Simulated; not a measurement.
Input:
A basis named .json is the Basis Set Exchange file of that set.

Input:
```yaml
crystal:
  periodic: [false, false, false]
  atoms:
    - {symbol: Rh, position_ang: [-0.00000000, -0.00000000, -0.16824223]}
    - {symbol: B, position_ang: [0.00000000, 0.00000000, 1.51418011]}
basis:
  gaussian:
    orbitals: def2-QZVPP.json
magnetization: {spin_polarized: false}
correlation: {method: ccsd_t, electrons: outside_noble_gas}
```

**Question.** Which total energy does the run end on?

**Answer.** -134.80743 Eh (CCSD(T)/def2-QZVPP). The basis has 145 functions.
